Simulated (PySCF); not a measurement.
**4-ethylbenzaldehyde (SMILES C1=C(C=O)C=CC(CC)=C1)**

Molfile (atoms numbered from 1):
```
C9H10O
     RDKit          3D

 20 20  0  0  0  0  0  0  0  0999 V2000
    2.8827    0.6883    0.2437 C   0  0  0  0  0  0  0  0  0  0  0  0
    2.0100   -0.2016   -0.6391 C   0  0  0  0  0  0  0  0  0  0  0  0
    0.5522   -0.1105   -0.2806 C   0  0  0  0  0  0  0  0  0  0  0  0
    0.0204   -0.8958    0.7550 C   0  0  0  0  0  0  0  0  0  0  0  0
   -1.3118   -0.7854    1.1244 C   0  0  0  0  0  0  0  0  0  0  0  0
   -2.1490    0.1213    0.4613 C   0  0  0  0  0  0  0  0  0  0  0  0
   -3.5690    0.2424    0.8486 C   0  0  0  0  0  0  0  0  0  0  0  0
   -4.0991   -0.3941    1.7249 O   0  0  0  0  0  0  0  0  0  0  0  0
   -1.6300    0.9078   -0.5709 C   0  0  0  0  0  0  0  0  0  0  0  0
   -0.2927    0.7927   -0.9367 C   0  0  0  0  0  0  0  0  0  0  0  0
    2.5881    1.7450    0.1530 H   0  0  0  0  0  0  0  0  0  0  0  0
    3.9439    0.6049   -0.0358 H   0  0  0  0  0  0  0  0  0  0  0  0
    2.7876    0.4096    1.3044 H   0  0  0  0  0  0  0  0  0  0  0  0
    2.3421   -1.2486   -0.5494 H   0  0  0  0  0  0  0  0  0  0  0  0
    2.1449    0.0798   -1.6956 H   0  0  0  0  0  0  0  0  0  0  0  0
    0.6702   -1.6079    1.2715 H   0  0  0  0  0  0  0  0  0  0  0  0
   -1.7383   -1.3939    1.9253 H   0  0  0  0  0  0  0  0  0  0  0  0
   -4.1477    0.9955    0.2523 H   0  0  0  0  0  0  0  0  0  0  0  0
   -2.2846    1.6133   -1.0916 H   0  0  0  0  0  0  0  0  0  0  0  0
    0.1064    1.4086   -1.7472 H   0  0  0  0  0  0  0  0  0  0  0  0
  1  2  1  0
  2  3  1  0
  3  4  1  0
  4  5  2  0
  5  6  1  0
  6  7  1  0
  7  8  2  0
  6  9  2  0
  9 10  1  0
 10  3  2  0
  1 11  1  0
  1 12  1  0
  1 13  1  0
  2 14  1  0
  2 15  1  0
  4 16  1  0
  5 17  1  0
  7 18  1  0
  9 19  1  0
 10 20  1  0
M  END
```

Computed, not measured: quadratic response CAM-B3LYP/aug-cc-pVDZ first hyperpolarisability, Taylor convention, gas phase in PySCF. Geometry: PBE0-D3(BJ)/def2-SVP.

(1) Give the tensor of the second harmonic β(−2ω;ω,ω) at 1064 nm in the axes of these coordinates.

Answers

(1) In au, Taylor convention; rows are the first index (the induced dipole):
```tsv
	xx	yy	zz	xy	xz	yz
x	+596.3	-23.1	+19.9	-36.8	-148.4	+2.0
y	-38.0	-48.2	-26.3	-17.9	-1.6	+26.6
z	-146.4	+28.2	+53.9	-2.0	+24.8	-27.3
```
Norm of βᵢ = ⅓ Σⱼ (βᵢⱼⱼ + βⱼᵢⱼ + βⱼⱼᵢ): 613.9 au, hyper-Rayleigh value 264.8 au.

The PySCF run behind this (20 atoms in its input) needed 1.8 min on one thread of Arm Neoverse V2, with a peak memory of 1.5 GiB. The host was shared with other jobs.
